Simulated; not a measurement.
Values are calculated unless marked as measured or tabulated.
Rf+, configuration [Hg] 5f14 6p5.75 6d1 7s2 7p0.25 (fractional occupations, a model configuration).

Level of theory: Dirac Kohn-Sham, Wu-Cohen GGA, spin-unpolarised, spherical densities, finite nucleus; open shells fill j = l - 1/2 first; Fermi nuclear charge, rms radius 5.95 fm (estimated from 0.836 A^(1/3) + 0.57 fm) (a radial shooting solver on a logarithmic mesh with Libxc functionals).

Energy parts (hartree):
part                        energy
total                  -38710.2974
kinetic                 51348.0598
electron-nucleus      -103571.2677
Hartree                 14116.0680
exchange-correlation     -603.1575

Orbitals (lengths in bohr, moments of r in powers of bohr):
| orbital | occ. | eigenvalue (hartree) | <1/r> | <r> | <r^4> |
|---|---|---|---|---|---|
| 1s1/2 | 2 | -5774.010 | 155.8 | 0.01125 | 9.897e-08 |
| 2s1/2 | 2 | -1133.050 | 40.68 | 0.04626 | 0.00001250 |
| 2p1/2 | 2 | -1099.768 | 40.87 | 0.03662 | 6.792e-06 |
| 2p3/2 | 4 | -835.4699 | 26.31 | 0.04863 | 0.00001646 |
| 3s1/2 | 2 | -297.0303 | 14.53 | 0.1214 | 0.0004452 |
| 3p1/2 | 2 | -281.2073 | 14.48 | 0.1130 | 0.0003663 |
| 3p3/2 | 4 | -218.4004 | 10.61 | 0.1344 | 0.0006947 |
| 3d3/2 | 4 | -193.5220 | 10.51 | 0.1151 | 0.0004255 |
| 3d5/2 | 6 | -181.8541 | 9.848 | 0.1211 | 0.0005051 |
| 4s1/2 | 2 | -81.15988 | 6.222 | 0.2613 | 0.008544 |
| 4p1/2 | 2 | -73.64523 | 6.126 | 0.2575 | 0.008393 |
| 4p3/2 | 4 | -56.29790 | 4.802 | 0.2977 | 0.01469 |
| 4d3/2 | 4 | -44.48367 | 4.632 | 0.2904 | 0.01439 |
| 4d5/2 | 6 | -41.48224 | 4.396 | 0.3016 | 0.01660 |
| 4f5/2 | 6 | -25.91689 | 4.168 | 0.2826 | 0.01470 |
| 4f7/2 | 8 | -25.06410 | 4.080 | 0.2879 | 0.01572 |
| 5s1/2 | 2 | -19.47058 | 2.846 | 0.5259 | 0.1337 |
| 5p1/2 | 2 | -16.27322 | 2.737 | 0.5389 | 0.1511 |
| 5p3/2 | 4 | -11.61935 | 2.223 | 0.6223 | 0.2687 |
| 5d3/2 | 4 | -6.94736 | 2.007 | 0.6731 | 0.3952 |
| 5d5/2 | 6 | -6.26787 | 1.909 | 0.7007 | 0.4656 |
| 6s1/2 | 2 | -3.16289 | 1.192 | 1.143 | 3.060 |
| 6p1/2 | 2 | -2.16444 | 1.070 | 1.257 | 4.686 |
| 6p3/2 | 3.75 | -1.40553 | 0.8477 | 1.526 | 10.44 |
| 5f5/2 | 6 | -1.03942 | 1.429 | 0.9264 | 2.106 |
| 5f7/2 | 8 | -0.92937 | 1.386 | 0.9558 | 2.456 |
| 7s1/2 | 2 | -0.47550 | 0.4216 | 2.989 | 148.9 |
| 6d3/2 | 1 | -0.39608 | 0.5557 | 2.304 | 68.98 |
| 6d5/2 | 0 | -0.35324 | 0.5163 | 2.468 | 91.15 |
| 7p1/2 | 0.25 | -0.29659 | 0.3430 | 3.645 | 344.4 |
| 7p3/2 | 0 | -0.22511 | 0.2838 | 4.383 | 712.1 |

The highest occupied level is 7p1/2 at -8.071 eV. The configuration is held as typed, so some empty levels lie below it. The density falls to 0.001 e/bohr^3 at r = 4.60 bohr.

The run behind this took 0.31 s (wall time) on one thread (processor not recorded).
